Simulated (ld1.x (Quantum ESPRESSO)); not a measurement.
**Pseudopotential generation for bismuth (Bi): PAW, PBE, fully relativistic.**

Input for ld1.x (Quantum ESPRESSO) 7.5:

```
&input
   title='Bi', zed=83., rel=2, dft='PBE', iswitch=3,
   config='[Xe] 4f14 5d10 6s2 6p2', rel_dist='average',
   nld=3, rlderiv=2.35, eminld=-4.0, emaxld=5.0, deld=0.02
 /
 &inputp
   pseudotype=3, lpaw=.true., tm=.true., lloc=-1, rcloc=2.05,
   nlcc=.true., new_core_ps=.true.,
   which_augfun='BESSEL', rmatch_augfun=1.20,
   file_pseudopw='Bi.UPF', file_wfcaegen='ae.wfc', file_wfcncgen='nc.wfc', file_beta='beta', file_chi='chi', file_wfcusgen='us.wfc'
 /
4
6S  1  0   2.00   0.00  2.00  2.15  0.0
6S  1  0   0.00  -1.30  2.00  2.15  0.0
6P  2  1   2.00   0.00  1.55  2.05  0.0
6P  2  1   0.00  -0.55  1.55  2.05  0.0
 &test
   configts(1)='6s2 6p2'
 /
```

Command:

```bash
ld1.x < Bi.in > Bi.out
```

Output (shortened: banner, matrices, multipoles, cross overlaps and the repeated all-electron block are left out):

```
[... start of the log left out ...]
      Matching radius rcloc =   2.0500

      Local pseudo, rcloc= 2.026 Estimated cut-off energy=     5.90 Ry

      Computing core charge for nlcc:

       r > 1.77 : true rho core
      Core charge pseudized with two Bessel functions
      Integrated core pseudo-charge :  16.59

     Fully relativistic calculation: |psi|^2

     Wfc 6S LC norm =  0.99987806 SC norm =  0.00011844 missing  0.00000350
     Speed at rcutus      0.691 a.u.,  v/c =  0.005041,  (v/c)^2 =  0.00002541

     Wfc 6P LC norm =  0.99991958 SC norm =  0.00008000 missing  0.00000042
     Speed at rcutus      0.923 a.u.,  v/c =  0.006733,  (v/c)^2 =  0.00004533

     Wfc 6P LC norm =  0.99993743 SC norm =  0.00005574 missing  0.00000683
     Speed at rcutus      0.845 a.u.,  v/c =  0.006168,  (v/c)^2 =  0.00003804
      Wfc-us  6S rcutus= 2.130  Estimated cut-off energy=    10.40 Ry
      Wfc-us  6S rcutus= 2.130  Estimated cut-off energy=    10.96 Ry
      Wfc-us  6P rcutus= 2.026  Estimated cut-off energy=    17.89 Ry
      Wfc-us  6P rcutus= 2.026  Estimated cut-off energy=    17.26 Ry
      Wfc-us  6P rcutus= 2.026  Estimated cut-off energy=    18.43 Ry
      Wfc-us  6P rcutus= 2.026  Estimated cut-off energy=    17.52 Ry

     Required augmentation: BESSEL   radius:    1.200000
     Suggested rho cutoff for augmentation:  36.99 Ry

 %%%%%%%%%%%%%%%%%%%%%%%%%%%%%%%%%%%%%%%%%%%%%%%%%%%%%%%%%%%%%%%%%%%%%%%%%%%%%%
     Error in routine new_paw_hamiltonian (1):
     negative rho
 %%%%%%%%%%%%%%%%%%%%%%%%%%%%%%%%%%%%%%%%%%%%%%%%%%%%%%%%%%%%%%%%%%%%%%%%%%%%%%

     stopping ...
```

The run stopped because the spherical valence density built from the smooth waves and the augmentation charge turned negative at some radius.

The run took about 0.17 s on one core of a shared server CPU.
